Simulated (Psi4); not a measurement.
HfI₄, singlet, geometry from GFN2-xTB (such geometries of metal compounds can be far from the true shape) (core potentials on Hf, I).

The Psi4 input:
```
memory 2 GB

molecule mol {
0 1
  Hf   -0.000000    0.000000   -0.000000
  I     2.157879   -0.675484   -1.607777
  I     0.880071    0.432523    2.595394
  I    -1.188808    2.311308   -0.970699
  I    -1.849142   -2.068347   -0.016917
}

set basis def2-svp
set reference rks

energy('cam-b3lyp')
print_variables()
```

Give the dipole moment at the level CAM-B3LYP/def2-SVP (Psi4).

0.00 D

Give the total energy at the level CAM-B3LYP/def2-SVP.

-1239.0395 Eh
